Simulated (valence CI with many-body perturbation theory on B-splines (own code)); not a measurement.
Run record, Mt⁹⁵⁺

Computed by configuration interaction combined with many-body perturbation theory (CI+MBPT): four valence electrons over a frozen Dirac-Fock core [Ne], a basis of 6 s, 6 p, 5 d, 3 f, 1 g functions for each j, with the one-electron correlation potential Σ1 (screened to all orders), the two-electron term Σ2, the three-electron term Σ3, Breit, model QED; selected single and double excitations, second order for the rest, scaled by the run's own slope (own B-spline code, finite nucleus).

Command, and the settings that its task file holds:

```sh
python run_cv.py task.json out
```

```
atom Mt  Z=109  mass_number=277  rms_radius_fm=6.0196
core [Ne]
valence 3s2 3p2
avg = 1
basis = S
breit = 1
cap = 10000
capref = 1200
cscale = 1
de = 0.0
dress = 0
eps = 2e-08
extrap = 1
h = 0.27
hh = 1
l2 = 3
lcore = 6
maxit = 60
n2 = 5
natural = 1
nlev = 20
nno = [3, 3, 3, 2, 1]
nroot = 26
nsp = [3, 3, 2, 1, 0]
pt2 = 1
qed = 1
rpa = 1
s1 = 1
s2 = 1
s3 = 1
screen = 1
tol = 0.03
whole = 1
```

It took 9.1 s on 1 thread of Arm Neoverse V2, on a shared host.

Log. The first blocks belong to the next ion, which gives the ionisation energy. Fields: 2J, parity (1 odd), roots, reference size, generating configurations, candidates as configurations/state functions, variational space P, stored matrix elements, Davidson steps; e2 is the range of second-order energies in hartree. The first line gives the box (bohr), its intervals, the orbitals and the steps of their self-consistent field. Window is the range of levels sought, series limit the energy at which the first omitted orbital would enter, core excitation an estimate of the first excitation out of the core, left out the lowest levels not solved, and shifts from estimates the range by which levels moved from their first estimate, all in cm⁻¹.

```
rmax 0.9 intervals 52 orbitals 36 references ['3s2 3p2', '3s2 3p 3d', '3s 3p3', '3s2 3d2', '3s 3p2 3d'] scf 2 t 0.5
2J=1 par=1 roots 2 ref 37 generators 2 cand 653/940 P 587/870 nnz 0 it 0
2J=1 par=1 roots 2 ref 37 generators 3 cand 337/475 P 644/949 nnz 0 it 0
   second order: generators 7 cand 506/762 e2 -0.00000 -0.00000
reference levels 446, estimated 119, window 44396349 1/cm; series limit 101867922, core excitation 141614354
2J=0 par=0 roots 4 ref 29 generators 8 cand 1524/2577 P 2066/3282 nnz 9.4e+05 it 2
2J=0 par=0 roots 4 ref 29 generators 9 cand 1114/1824 P 2183/3482 nnz 1e+06 it 2
   second order: generators 13 cand 997/1624 e2 -0.00001 -0.00000
2J=2 par=0 roots 4 ref 51 generators 5 cand 2277/10149 P 1137/3567 nnz 1.4e+06 it 2
2J=2 par=0 roots 4 ref 51 generators 6 cand 2246/9772 P 1983/6918 nnz 5.4e+06 it 2
   second order: generators 12 cand 1654/7062 e2 -0.00002 -0.00000
2J=4 par=0 roots 6 ref 70 generators 9 cand 3030/16523 P 1214/3592 nnz 1.3e+06 it 2
2J=4 par=0 roots 6 ref 70 generators 13 cand 2929/16921 P 2469/9999 nnz 9.5e+06 it 2
   second order: generators 20 cand 1674/10514 e2 -0.00006 -0.00001
2J=4 par=1 roots 7 ref 54 generators 10 cand 3048/16419 P 1114/3574 nnz 1.4e+06 it 2
2J=4 par=1 roots 7 ref 54 generators 14 cand 2979/16826 P 2475/9997 nnz 9.2e+06 it 2
   second order: generators 19 cand 1618/10403 e2 -0.00002 -0.00000
2J=2 par=1 roots 6 ref 50 generators 9 cand 2770/11558 P 1306/3567 nnz 1.3e+06 it 2
2J=2 par=1 roots 6 ref 50 generators 12 cand 2650/11537 P 2442/7966 nnz 5.7e+06 it 2
   second order: generators 18 cand 1514/7138 e2 -0.00002 -0.00000
2J=6 par=1 roots 4 ref 40 generators 7 cand 2704/15888 P 1113/3553 nnz 1.4e+06 it 2
2J=6 par=1 roots 4 ref 40 generators 11 cand 2869/17277 P 2279/9308 nnz 8.3e+06 it 2
   second order: generators 16 cand 1703/11522 e2 -0.00002 -0.00001
2J=6 par=0 roots 3 ref 47 generators 4 cand 2477/14954 P 948/3553 nnz 1.5e+06 it 2
2J=6 par=0 roots 3 ref 47 generators 4 cand 2224/13942 P 2000/9059 nnz 8.7e+06 it 2
   second order: generators 9 cand 1685/10105 e2 -0.00002 -0.00001
2J=0 par=1 roots 3 ref 20 generators 5 cand 1288/2108 P 1919/3018 nnz 8.2e+05 it 2
2J=0 par=1 roots 3 ref 20 generators 7 cand 1439/2552 P 1994/3126 nnz 8.7e+05 it 2
   second order: generators 10 cand 1364/2444 e2 -0.00000 -0.00000
2J=8 par=0 roots 1 ref 34 generators 3 cand 2042/12268 P 1122/3539 nnz 1.4e+06 it 2
2J=8 par=0 roots 1 ref 34 generators 3 cand 1760/11257 P 1713/6534 nnz 4.5e+06 it 2
   second order: generators 6 cand 1694/9699 e2 -0.00002 -0.00002
2J=8 par=1 roots 1 ref 22 generators 3 cand 1955/10407 P 947/3525 nnz 1.6e+06 it 2
2J=8 par=1 roots 1 ref 22 generators 3 cand 1694/9400 P 1251/4884 nnz 3.1e+06 it 2
   second order: generators 6 cand 1855/10190 e2 -0.00002 -0.00002
left out: unestimated 64799622, estimated 46939238, shifts from estimates 0 to 135
operators 0.4
```

The Davidson iterations converged. The settings are bad on purpose, so the numbers may not be properties of the ion.

The last digits are not significant, and no measured levels were compared; by estimate large intervals hold to a few tenths of a per cent, small ones and those within an open d or f shell to about a per cent.

* Valence energy: -2706.862 hartree
* Ionisation energy: 17916 eV (NIST: 17900 ± 400 eV (theoretical))
* Reference configurations for the orbitals: 3s2 3p2, 3s2 3p 3d, 3s 3p3, 3s2 3d2, 3s 3p2 3d
* Radial orbitals: 36
* Box radius: 0.878 bohr
* Largest variational space: 9999
* Lowest levels: (3s^2 3p1/2^2) J=0 0.00, (3s^2 3p1/2 3p3/2) J=1 187.64, (3s^2 3p1/2 3p3/2) J=2 188.57, (3s 3p1/2^2 3p3/2) J=2 211.35, (3s 3p1/2^2 3p3/2) J=1 213.81, (3s^2 3p1/2 3d3/2) J=2 214.12, (3s^2 3p1/2 3d3/2) J=1 220.86, (3s 3p1/2^2 3d3/2) J=1 238.49, (3s 3p1/2^2 3d3/2) J=2 239.48, (3s^2 3p1/2 3d5/2) J=2 252.00, (3s^2 3p1/2 3d5/2) J=3 252.35, (3s 3p1/2^2 3d5/2) J=3 275.81, (3s 3p1/2^2 3d5/2) J=2 277.68, (3s^2 3p3/2^2) J=2 377.44 Ry

Levels are named by their leading jj configuration (3d3/2^4 stands for four electrons in 3d with j = 3/2), which in mixed levels can hold well under half, so a name can repeat and another be missing.
